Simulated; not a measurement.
Reactions of H2IIn (`[InH2][I]`).

Isolated molecules relaxed with PBE0-D4/def2-TZVP; ΔE leaves out vibrations. CCSD(T)/CBS is the MP2 limit (def2-TZVPP, def2-QZVPP) plus CCSD(T) − MP2 in def2-TZVPP, frozen cores. No spin–orbit coupling; open shells (•) take unrestricted orbitals. Spin–orbit coupling would lower the free atoms: strongly for I. Elements past krypton have def2 core potentials. Bonds to Br, Ge, I, In, Ti are less sure, by a few kJ/mol each and by 10 to 20 or more in all where they break to atoms, as the def2 sets lack core-valence functions. Scalar relativity is left out up to krypton. Each species was taken in one conformer, which may not be the lowest.

| reaction | CCSD/CBS(def2) (kcal/mol) |
| --- | --- |
| `[InH2][I]` + CH₃NH₂ → `C[NH][InH2]` + HI | 33.8 |
| `[InH2][I]` + `C[NH][GeH3]` → `C[N]([GeH3])[InH2]` + HI | 30.7 |
| `[InH2][I]` + `ClC(Cl)I` → `[Cl][InH][I]` + `ClCI` | -50.1 |
| `[InH2][I]` + `C=CC(C)C` → `C=[CH][InH2]` + `CC(C)I` | 43.7 |
| `[InH2][I]` + `FC[SiH3]` → `F[CH2][InH2]` + `[SiH3]I` | 23.0 |
| `[InH2][I]` + `CBB(C)F` → `[F][InH][I]` + `CBBC` | 17.1 |
| `[InH2][I]` + `[F][Ti]([F])([Cl])[Br]` → `[Br][InH2]` + `[F][Ti]([F])([Cl])[I]` | 5.4 |
| `[InH2][I]` + `C[SiH](Cl)CF` → `F[CH2][InH][I]` + `C[SiH2]Cl` | 4.3 |
| `[InH2][I]` → I• + `[InH2]`• | 81.7 |
| `[InH2][I]` + `FC([SiH3])O[SiH3]` → `[SiH3]O[CH]([SiH3])[InH2]` + `FI` | 66.0 |

(1) Give the CCSD(T)/CBS values in the same order. (Estimate.)

Largest T1 diagnostic: 0.023, for `[F][Ti]([F])([Cl])[I]`.

Results:

(1) Computed: 32.7, 29.1, -49.1, 42.5, 22.5, 16.7, 4.6, 4.1, 84.2, 63.9 kcal/mol.

Wall-clock times of runs on species here (2 to 15 atoms): PBE0-D4/def2-TZVPP single point (28 runs), 0.35 to 5 s each on 2 to 4 threads, plus one NVIDIA H100 GPU for 2 of the runs; PBE0-D4/def2-TZVP vibrational analysis (24 runs), 3.6 s to 2.9 min each on 2 to 4 threads, plus one NVIDIA H100 GPU for 2 of the runs. They ran on various AMD EPYC, Arm Neoverse and Intel Xeon processors (where recorded). Some hosts and some GPUs were shared with other jobs. The program was a development build.
